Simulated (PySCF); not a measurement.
Computed with PySCF with M06-2X/def2-TZVP // PBE0-D3(BJ)/def2-TZVP.

```python
import json, numpy as np
from pyscf import gto, dft
from fastk import lowrank_exchange
atoms = """
S      1.601115    -0.568226    -0.829952
C      0.206801    -0.307131     0.292611
C     -1.172348    -0.323138    -0.257573
C     -0.734939     0.830601     0.114484
H      2.504870     0.132089    -0.125350
H      0.398595    -0.718917     1.281900
H     -1.938278    -0.938690    -0.697380
H     -0.865820     1.893414     0.221258
"""
def scf(charge, spin, dm0=None):
    mol = gto.M(atom=atoms, basis='def2-tzvp', ecp={}, charge=charge, spin=spin, verbose=4, max_memory=3780)
    mf = dft.KS(mol, xc='m062x').density_fit(auxbasis="def2-universal-jkfit")
    mf.grids.level = 4
    mf.conv_tol = 1e-8
    mf.max_cycle = 60
    mf.kernel(dm0)
    if not mf.converged:
        mf = mf.newton().run(mf.mo_coeff, mf.mo_occ).undo_soscf()
    return mf
mf = scf(0, 0)
lowrank_exchange(mf)  # same exchange matrices as the stock routine, built faster for response steps
e, occ = np.ravel(mf.mo_energy), np.ravel(mf.mo_occ)
ev = 27.211386245988
occupied, empty = np.sort(e[occ > 0]) * ev, np.sort(e[occ == 0]) * ev
print("highest occupied levels (eV):", np.round(occupied[-6:], 3))
print("lowest empty levels (eV):", np.round(empty[:6], 3))
res = dict(converged=bool(mf.converged), energy=mf.e_tot, dispersion=float(mf.get_dispersion()) if mf.do_disp() else 0.0, nlc=bool(mf.do_nlc()), nao=mf.mol.nao, cycles=mf.cycles,
           occupied=occupied[-8:].tolist(), empty=empty[:8].tolist(), dipole=mf.dip_moment().tolist(), s2=float(mf.spin_square()[0]),
           mulliken=mf.mulliken_pop(verbose=3)[1].tolist(), meta_lowdin=mf.mulliken_meta(verbose=3)[1].tolist())
mf.grids = dft.gen_grid.Grids(mf.mol).set(level=2).build()  # coarser grid for the response steps
for singlet, n in ((True, 6), (False, 3)):
    td = mf.TDA(); td.singlet = singlet; td.nstates = n; td.conv_tol = 1e-4; td.kernel(); td.analyze(verbose=3)
    res["singlets" if singlet else "triplets"] = dict(e=(td.e * ev).tolist(), converged=np.ravel(td.converged).tolist(), f=td.oscillator_strength().tolist() if singlet else None)
dm = mf.make_rdm1()
res["vertical"] = []
for charge, spin in [(1, 1)]:
    ion = scf(charge, spin, np.array([dm / 2, dm / 2]) if dm.ndim == 2 else dm.sum(0))
    res["vertical"].append(dict(charge=charge, spin=spin, energy=ion.e_tot, converged=bool(ion.converged), s2=float(ion.spin_square()[0]), homo=float(np.ravel(ion.mo_energy)[np.ravel(ion.mo_occ) > 0].max() * ev)))
json.dump(res, open("result.json", "w"))
```

Output (fastk is a local helper that only speeds up exchange builds; the second block of atomic charges is the meta-Löwdin one):

```
nuclear repulsion = 139.613787887114
number of shells = 62
number of NR pGTOs = 233
number of NR cGTOs = 154
basis = def2-tzvp
ecp = {}

******** <class 'pyscf.df.df_jk.DFRKS'> ********
method = DFRKS
initial guess = minao
damping factor = 0
level_shift factor = 0
DIIS = <class 'pyscf.scf.diis.CDIIS'>
diis_start_cycle = 1
diis_space = 8
diis_damp = 0
SCF conv_tol = 1e-08
SCF conv_tol_grad = None
SCF max_cycles = 60
direct_scf = False
XC library pyscf.dft.libxc version 7.1.2
    S. Lehtola, C. Steigemann, M. J. T. Oliveira, and M. A. L. Marques,  SoftwareX 7, 1–5 (2018)
XC functionals = m062x
    Y. Zhao and D. G. Truhlar,  Theor. Chem. Acc. 120, 215 (2008)
    Y. Zhao and D. G. Truhlar,  Theor. Chem. Acc. 120, 215 (2008)
radial grids:
    Treutler-Ahlrichs [JCP 102, 346 (1995); DOI:10.1063/1.469408] (M4) radial grids

becke partition: Becke, JCP 88, 2547 (1988); DOI:10.1063/1.454033
grids dens level: 4
symmetrized grids: False
small_rho_cutoff = 0
Initial guess from minao.
tot grids = 177352
******** <class 'pyscf.df.df.DF'> ********
auxbasis = def2-universal-jkfit
init E= -515.541217936204
  HOMO = -0.280307961358866  LUMO = -0.0437782354218221  gap/eV = 6.43630
cycle= 1 E= -514.777770442878  delta_E= 0.763  |g|= 0.262  |ddm|= 2.19
  HOMO = -0.254754131186655  LUMO = 0.0273968110315579  gap/eV = 7.67772
cycle= 2 E= -514.794695216753  delta_E= -0.0169  |g|= 0.154  |ddm|= 0.647
  HOMO = -0.288555083443857  LUMO = 0.0159704404496601  gap/eV = 8.28656
cycle= 3 E= -514.800581810969  delta_E= -0.00589  |g|= 0.0391  |ddm|= 0.267
  HOMO = -0.288524784740531  LUMO = 0.0198249673307771  gap/eV = 8.39062
cycle= 4 E= -514.800895362556  delta_E= -0.000314  |g|= 0.0167  |ddm|= 0.052
  HOMO = -0.286824045485009  LUMO = 0.0202102571249156  gap/eV = 8.35483
cycle= 5 E= -514.800958851468  delta_E= -6.35e-05  |g|= 0.00569  |ddm|= 0.0188
  HOMO = -0.286930029334176  LUMO = 0.0200088893253216  gap/eV = 8.35223
cycle= 6 E= -514.800966582904  delta_E= -7.73e-06  |g|= 0.00156  |ddm|= 0.00689
  HOMO = -0.28703108271284  LUMO = 0.0200501825470667  gap/eV = 8.35611
cycle= 7 E= -514.800967183635  delta_E= -6.01e-07  |g|= 0.000538  |ddm|= 0.00222
  HOMO = -0.287012084650186  LUMO = 0.0200603091927611  gap/eV = 8.35587
cycle= 8 E= -514.800967262717  delta_E= -7.91e-08  |g|= 0.000153  |ddm|= 0.000951
  HOMO = -0.28701957181724  LUMO = 0.0200468687372393  gap/eV = 8.35570
cycle= 9 E= -514.800967270621  delta_E= -7.9e-09  |g|= 3.35e-05  |ddm|= 0.000328
  HOMO = -0.287024842131604  LUMO = 0.0200540372474443  gap/eV = 8.35604
Extra cycle  E= -514.800967270873  delta_E= -2.53e-10  |g|= 2.9e-05  |ddm|= 0.000105
converged SCF energy = -514.800967270873
highest occupied levels (eV): [-14.11  -11.994 -11.464  -9.979  -8.767  -7.81 ]
lowest empty levels (eV): [0.546 1.719 2.702 2.709 2.984 3.343]
Dipole moment(X, Y, Z, Debye): -1.30408,  0.96809,  1.11309
 ** Mulliken atomic charges  **
charge of    0S =     -0.21873
charge of    1C =     -0.19604
charge of    2C =     -0.13763
charge of    3C =     -0.07920
charge of    4H =      0.13782
charge of    5H =      0.13730
charge of    6H =      0.17705
charge of    7H =      0.17942
 ** Mulliken atomic charges  **
charge of    0S =     -0.10851
charge of    1C =     -0.15975
charge of    2C =     -0.10979
charge of    3C =     -0.10911
charge of    4H =      0.08419
charge of    5H =      0.10451
charge of    6H =      0.14898
charge of    7H =      0.14949
tot grids = 66864

******** <class 'pyscf.tdscf.rks.TDA'> for <class 'pyscf.df.df_jk.DFRKS'> ********
nstates = 6 singlet
deg_eia_thresh = 1.000e-03
wfnsym = None
conv_tol = 0.0001
eigh lindep = 1e-12
eigh level_shift = 0
eigh max_cycle = 100

Excitation energies (eV)
[5.19992007 5.83628284 6.60583805 6.8756886  7.07070963 7.5744089 ]

** Singlet excitation energies and oscillator strengths **
Excited State   1:      5.19992 eV    238.43 nm  f=0.0030
Excited State   2:      5.83628 eV    212.44 nm  f=0.0033
Excited State   3:      6.60584 eV    187.69 nm  f=0.0526
Excited State   4:      6.87569 eV    180.32 nm  f=0.0191
Excited State   5:      7.07071 eV    175.35 nm  f=0.0140
Excited State   6:      7.57441 eV    163.69 nm  f=0.0247

******** <class 'pyscf.tdscf.rks.TDA'> for <class 'pyscf.df.df_jk.DFRKS'> ********
nstates = 3 triplet
deg_eia_thresh = 1.000e-03
wfnsym = None
conv_tol = 0.0001
eigh lindep = 1e-12
eigh level_shift = 0
eigh max_cycle = 100

Excitation energies (eV)
[4.65789292 4.92588869 5.54075107]

** Triplet excitation energies and oscillator strengths **
Excited State   1:      4.65789 eV    266.18 nm  f=0.0000
Excited State   2:      4.92589 eV    251.70 nm  f=0.0000
Excited State   3:      5.54075 eV    223.77 nm  f=0.0000

nuclear repulsion = 139.613787887114
number of shells = 62
number of NR pGTOs = 233
number of NR cGTOs = 154
basis = def2-tzvp
ecp = {}

******** <class 'pyscf.df.df_jk.DFUKS'> ********
method = DFUKS
initial guess = minao
damping factor = 0
level_shift factor = 0
DIIS = <class 'pyscf.scf.diis.CDIIS'>
diis_start_cycle = 1
diis_space = 8
diis_damp = 0
SCF conv_tol = 1e-08
SCF conv_tol_grad = None
SCF max_cycles = 60
direct_scf = False
number electrons alpha = 19  beta = 18
XC library pyscf.dft.libxc version 7.1.2
    S. Lehtola, C. Steigemann, M. J. T. Oliveira, and M. A. L. Marques,  SoftwareX 7, 1–5 (2018)
XC functionals = m062x
    Y. Zhao and D. G. Truhlar,  Theor. Chem. Acc. 120, 215 (2008)
    Y. Zhao and D. G. Truhlar,  Theor. Chem. Acc. 120, 215 (2008)
radial grids:
    Treutler-Ahlrichs [JCP 102, 346 (1995); DOI:10.1063/1.469408] (M4) radial grids

becke partition: Becke, JCP 88, 2547 (1988); DOI:10.1063/1.454033
grids dens level: 4
symmetrized grids: False
small_rho_cutoff = 0
tot grids = 177352
******** <class 'pyscf.df.df.DF'> ********
auxbasis = def2-universal-jkfit
init E= -514.800967270874
  alpha nocc = 19  HOMO = -0.287022742795624  LUMO = 0.0200473431171808
  beta  nocc = 18  HOMO = -0.322200255191834  LUMO = -0.287022742795621

WARN: HOMO -0.287022742795624 >= LUMO -0.287022742795621

cycle= 1 E= -514.419382310597  delta_E= 0.382  |g|= 0.248  |ddm|= 0.61
  alpha nocc = 19  HOMO = -0.560652998778668  LUMO = -0.243291192825811
  beta  nocc = 18  HOMO = -0.556754673581242  LUMO = -0.469254720914478
  HOMO = -0.556754673581  LUMO = -0.469254720914  gap/eV = 2.38099
cycle= 2 E= -514.443286987486  delta_E= -0.0239  |g|= 0.209  |ddm|= 0.637
  alpha nocc = 19  HOMO = -0.556475332398314  LUMO = -0.192288844729696
  beta  nocc = 18  HOMO = -0.550699836326729  LUMO = -0.393109994233487
  HOMO = -0.550699836327  LUMO = -0.393109994233  gap/eV = 4.28824
cycle= 3 E= -514.465990450353  delta_E= -0.0227  |g|= 0.0341  |ddm|= 0.237
  alpha nocc = 19  HOMO = -0.541973770764862  LUMO = -0.183122487545965
  beta  nocc = 18  HOMO = -0.536578608765854  LUMO = -0.380835484609047
  HOMO = -0.536578608766  LUMO = -0.380835484609  gap/eV = 4.23799
cycle= 4 E= -514.46659740381  delta_E= -0.000607  |g|= 0.0135  |ddm|= 0.0418
  alpha nocc = 19  HOMO = -0.544519769689927  LUMO = -0.183073127386706
  beta  nocc = 18  HOMO = -0.538969385678936  LUMO = -0.376786274511847
  HOMO = -0.538969385679  LUMO = -0.376786274512  gap/eV = 4.41323
cycle= 5 E= -514.46678111592  delta_E= -0.000184  |g|= 0.00622  |ddm|= 0.0208
  alpha nocc = 19  HOMO = -0.543729208055677  LUMO = -0.18298693957065
  beta  nocc = 18  HOMO = -0.538285094164074  LUMO = -0.375963966247358
  HOMO = -0.538285094164  LUMO = -0.375963966247  gap/eV = 4.41698
cycle= 6 E= -514.466834166309  delta_E= -5.31e-05  |g|= 0.00339  |ddm|= 0.0104
  alpha nocc = 19  HOMO = -0.543497333066878  LUMO = -0.183074455155001
  beta  nocc = 18  HOMO = -0.538133756263559  LUMO = -0.37552953377697
  HOMO = -0.538133756264  LUMO = -0.375529533777  gap/eV = 4.42469
cycle= 7 E= -514.466856804525  delta_E= -2.26e-05  |g|= 0.00195  |ddm|= 0.00749
  alpha nocc = 19  HOMO = -0.543404257273615  LUMO = -0.183234003993373
  beta  nocc = 18  HOMO = -0.538109046923811  LUMO = -0.375233482751547
  HOMO = -0.538109046924  LUMO = -0.375233482752  gap/eV = 4.43207
cycle= 8 E= -514.466866825061  delta_E= -1e-05  |g|= 0.000792  |ddm|= 0.0063
  alpha nocc = 19  HOMO = -0.543267754702423  LUMO = -0.183235968191507
  beta  nocc = 18  HOMO = -0.538001113285397  LUMO = -0.375158391985135
  HOMO = -0.538001113285  LUMO = -0.375158391985  gap/eV = 4.43118
cycle= 9 E= -514.46686913557  delta_E= -2.31e-06  |g|= 0.000441  |ddm|= 0.00324
  alpha nocc = 19  HOMO = -0.543237791368977  LUMO = -0.183260029988123
  beta  nocc = 18  HOMO = -0.53798515926675  LUMO = -0.375152145370915
  HOMO = -0.537985159267  LUMO = -0.375152145371  gap/eV = 4.43091
cycle= 10 E= -514.466869971808  delta_E= -8.36e-07  |g|= 0.00028  |ddm|= 0.00192
  alpha nocc = 19  HOMO = -0.543203096775699  LUMO = -0.183270518902503
  beta  nocc = 18  HOMO = -0.537958761787877  LUMO = -0.375143629507644
  HOMO = -0.537958761788  LUMO = -0.375143629508  gap/eV = 4.43043
cycle= 11 E= -514.466870365361  delta_E= -3.94e-07  |g|= 0.000157  |ddm|= 0.00145
  alpha nocc = 19  HOMO = -0.543179811907812  LUMO = -0.18325868499187
  beta  nocc = 18  HOMO = -0.537940646660424  LUMO = -0.375112727316761
  HOMO = -0.53794064666  LUMO = -0.375112727317  gap/eV = 4.43077
cycle= 12 E= -514.466870582357  delta_E= -2.17e-07  |g|= 7.69e-05  |ddm|= 0.00121
  alpha nocc = 19  HOMO = -0.543177838410479  LUMO = -0.183269852392844
  beta  nocc = 18  HOMO = -0.537944459808585  LUMO = -0.375120772440575
  HOMO = -0.537944459809  LUMO = -0.375120772441  gap/eV = 4.43066
cycle= 13 E= -514.466870639425  delta_E= -5.71e-08  |g|= 4.65e-05  |ddm|= 0.000613
  alpha nocc = 19  HOMO = -0.543167634510748  LUMO = -0.183266047635303
  beta  nocc = 18  HOMO = -0.537937680965822  LUMO = -0.375114874171466
  HOMO = -0.537937680966  LUMO = -0.375114874171  gap/eV = 4.43063
cycle= 14 E= -514.466870657482  delta_E= -1.81e-08  |g|= 2.98e-05  |ddm|= 0.000304
  alpha nocc = 19  HOMO = -0.543172109725749  LUMO = -0.183267276619613
  beta  nocc = 18  HOMO = -0.537944246197878  LUMO = -0.375116530383746
  HOMO = -0.537944246198  LUMO = -0.375116530384  gap/eV = 4.43077
cycle= 15 E= -514.466870665301  delta_E= -7.82e-09  |g|= 2.19e-05  |ddm|= 0.000199
  alpha nocc = 19  HOMO = -0.543165515439647  LUMO = -0.183266524488552
  beta  nocc = 18  HOMO = -0.537938899528001  LUMO = -0.375118967592858
  HOMO = -0.537938899528  LUMO = -0.375118967593  gap/eV = 4.43056
Extra cycle  E= -514.466870666866  delta_E= -1.56e-09  |g|= 1.76e-05  |ddm|= 6.62e-05
converged SCF energy = -514.466870666866  <S^2> = 0.75478859  2S+1 = 2.0047829
```

Cost: very roughly 5 core-minutes.
